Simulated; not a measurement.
Values are calculated unless marked as measured or tabulated.
The einsteinium ion Es76+, 23 electrons, occupied as [Ar] 3d5.

Code: a radial shooting solver on a logarithmic mesh with Libxc functionals. Model: Dirac Kohn-Sham, exchange-only PBE, spin-unpolarised, spherical densities, finite nucleus; open shells fill j = l - 1/2 first; Fermi nuclear charge, rms radius 5.85 fm (estimated from 0.836 A^(1/3) + 0.57 fm).

Energy parts (Ry):
part                    energy
total              -54839.8787
kinetic             73082.2195
electron-nucleus  -133458.1193
Hartree              6163.5904
exchange             -627.5693

Orbitals (lengths in bohr, moments of r in powers of bohr; <r^-3> diverges for s and p1/2; r(90%) holds 90 % of the orbital's charge):
| orbital | occ. | eigenvalue (Ry) | <r> | r(90%) | <r^-3> |
|---|---|---|---|---|---|
| 1s1/2 | 2 | -10639.75 | 0.01220 | 0.0228 | - |
| 2s1/2 | 2 | -2399.767 | 0.05009 | 0.0797 | - |
| 2p1/2 | 2 | -2341.038 | 0.04005 | 0.0685 | - |
| 2p3/2 | 4 | -1929.164 | 0.05112 | 0.0831 | 46860 |
| 3s1/2 | 2 | -907.8071 | 0.1268 | 0.187 | - |
| 3p1/2 | 2 | -883.3096 | 0.1180 | 0.178 | - |
| 3p3/2 | 4 | -777.4246 | 0.1356 | 0.202 | 13340 |
| 3d3/2 | 4 | -743.0135 | 0.1155 | 0.178 | 2422 |
| 3d5/2 | 1 | -721.5859 | 0.1206 | 0.184 | 1784 |
| 4s1/2 | 0 | -466.5039 | 0.2450 | 0.347 | - |
| 4p1/2 | 0 | -455.7389 | 0.2381 | 0.342 | - |
| 4p3/2 | 0 | -415.8543 | 0.2621 | 0.374 | 5265 |

The highest occupied level is 3d5/2 at -9817.7 eV. For comparison, the ionisation energy in NIST's Atomic Spectra Database is 9910 eV (theoretical). In exact Kohn-Sham theory the highest level is minus the ionisation energy, but local and semilocal functionals leave it too shallow, through self-interaction and a potential that decays too fast; potentials with the right tail come closer. Summed over all electrons, <r^2> = 0.2573 bohr^2, which gives a Langevin (diamagnetic) susceptibility term of -0.204 x 10^-6 cm^3/mol.

Beside tabulated values, note that spin-unpolarised runs miss the spin-polarisation part of the exchange energy of open shells.

Timing: the run behind this took 0.08 s on one thread (processor not recorded).
